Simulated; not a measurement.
Reaction (redistribution): `[F][Zr]([F])([I])[I]` + `CN(C)B(F)F` → `C[N](C)[Zr]([F])([F])[I]` + `FB(F)I`

Gas-phase electronic energies from the program, PBE0-D4/def2-TZVP geometries. CBS: MP2 limit from def2 TZ/QZ plus the TZ coupled-cluster correction, frozen cores. DFT in def2-TZVPP. B3LYP here is the variant with VWN-RPA as its local correlation; programs differ in this. def2 core potentials past Kr. For I, Zr outer-core shells are correlated without core-valence functions, which leaves a few kJ/mol of doubt a bond. One conformer a species, not always the lowest.

**Question.** Is it downhill or uphill in electronic energy at CCSD(T)/CBS, and by how much? (An estimate is asked.)

**Answer.** Computed: Uphill: ΔE = +136.4 kJ/mol.

**Question.** What do these levels give: r2SCAN-D4, ωB97M-V, PBE0, B3LYP, CAM-B3LYP, HF/def2-SVP, CCSD/def2-SVP, SCS-MP2/def2-TZVPP, CCSD/def2-TZVPP, CCSD(T)/def2-TZVPP, MP2/def2-QZVPP, MP2/CBS(def2)? (Best estimate.)

**Answer.** Computed: r2SCAN-D4 139.0, ωB97M-V 138.1, PBE0 141.8, B3LYP 142.2, CAM-B3LYP 144.5, HF/def2-SVP 161.9, CCSD/def2-SVP 133.2, SCS-MP2/def2-TZVPP 133.5, CCSD/def2-TZVPP 137.0, CCSD(T)/def2-TZVPP 134.1, MP2/def2-QZVPP 135.0, MP2/CBS(def2) 135.6 kJ/mol.

Largest T1 diagnostic among the species: 0.015.

From BLYP to BHLYP (50 % exact exchange), in def2-TZVPP and without D4, ΔE moves by +20.1 kJ/mol. At CCSD(T), def2-SVP lies −5.0 kJ/mol from the extrapolated value and def2-TZVPP −2.3 kJ/mol.

Wall-clock times of runs on species here: PBE0-D4/def2-TZVP vibrational analysis (4 runs), 55 s to 3.8 min each. They ran on 2 to 4 threads of various AMD EPYC, Arm Neoverse and Intel Xeon processors (where recorded), plus one NVIDIA H100 GPU for one of the runs. Some shared hosts and GPUs; development build.
